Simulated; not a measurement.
The carbon ion C2+, 4 electrons, occupied as [He] 2s2.

Method: scalar-relativistic Kohn-Sham, r2SCAN, spin-unpolarised, spherical densities, finite nucleus; meta-GGA in the generalised Kohn-Sham scheme; Fermi nuclear charge, rms radius 2.4702 fm; computed with a radial shooting solver on a logarithmic mesh with Libxc functionals.

Energy parts (hartree):
part                     energy
total                 -36.50428
kinetic                36.45394
electron-nucleus      -80.60230
Hartree                12.03730
exchange-correlation   -4.39322

Orbitals (lengths in bohr, moments of r in powers of bohr; <r^-3> diverges for s and p1/2; r(max) is where P^2 peaks):
orbital,occ.,eigenvalue (hartree),<r^-3>,r(max)
1s,2,-11.48225,-,0.1739
2s,2,-1.49520,-,1.130

The highest occupied level is 2s at -40.686 eV. The density falls to 0.001 e/bohr^3 at r = 2.79 bohr. Summed over all electrons, <r^2> = 4.584 bohr^2, which gives a Langevin (diamagnetic) susceptibility term of -3.63 x 10^-6 cm^3/mol. For comparison, the ionisation energy in NIST's Atomic Spectra Database is 47.888 eV (measured). In exact Kohn-Sham theory the highest level is minus the ionisation energy, but local and semilocal functionals leave it too shallow, through self-interaction and a potential that decays too fast; potentials with the right tail come closer.

Time and hardware: the calculation behind this took 0.03 s on one thread (processor not recorded).
